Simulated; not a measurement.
Values are calculated unless marked as measured or tabulated.
Question: These are the eigenvalues of the occupied orbitals of an atom or ion with whole-number occupations (Ry). Level of theory: non-relativistic Kohn-Sham, PBE, spin-polarised, spherical densities, point nucleus (a radial shooting solver on a logarithmic mesh with Libxc functionals).

1s up: -7612.065
1s down: -7611.732
2s up: -1743.077
2s down: -1742.623
2p up: -1710.570
2p down: -1710.192
3s up: -745.7432

Which element is it, and in what charge state? The configuration may be excited. Open shells, if any, are filled with parallel spins first.

Answer: Z = 90, thorium, charge +79: Th79+ in [Ne] 3s1. The list shows which subshells hold electrons but not how many an open one holds; the 1s level, -3806 hartree, gives Z - s = 87.2 by -(Z - s)^2/2, which with screening narrows Z to a few neighbours, and the depths of the outer levels then fix element, charge and occupations together.

The run behind this took 0.06 s of wall time on one thread (processor not recorded).
